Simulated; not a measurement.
All-electron atom: Tc V in [Ar] 3d10 4s2 4p4 4d3 5s2 (not the ground configuration).

All-electron calculation, scalar-relativistic Kohn-Sham, BP86, spin-unpolarised, spherical densities, point nucleus. Program: a radial shooting solver on a logarithmic mesh with Libxc functionals.

Energy parts (eV):
| part | energy |
|---|---|
| total | -116434.972 |
| kinetic | 120239.011 |
| electron-nucleus | -278189.214 |
| Hartree | 44966.036 |
| exchange-correlation | -3450.805 |

Orbitals (lengths in bohr, moments of r in powers of bohr; r(max) is where P^2 peaks):
orbital  occ.  eigenvalue (eV)     <r^2>   <1/r>   r(max)
1s          2        -20940.86  0.001586   44.71  0.02228
2s          2        -3044.511   0.02637   10.09   0.1261
2p          6        -2731.953   0.02075   9.796   0.1008
3s          2        -583.8294    0.1972   3.483   0.3721
3p          6        -481.1827    0.2010   3.316   0.3654
3d         10        -315.1237    0.1898   3.088   0.3110
4s          2        -132.4483     1.178   1.340   0.9341
4p          4        -102.9204     1.394   1.218   0.9964
4d          3         -59.3239     2.089  0.9787    1.151
5s          2         -43.0112     5.899  0.5742    2.162

The highest occupied level is 5s at -43.011 eV. Summed over all electrons, <r^2> = 29.68 bohr^2, which gives a Langevin (diamagnetic) susceptibility term of -23.5 x 10^-6 cm^3/mol.

Run time: the calculation behind this took 0.12 s of wall time on one thread (processor not recorded).
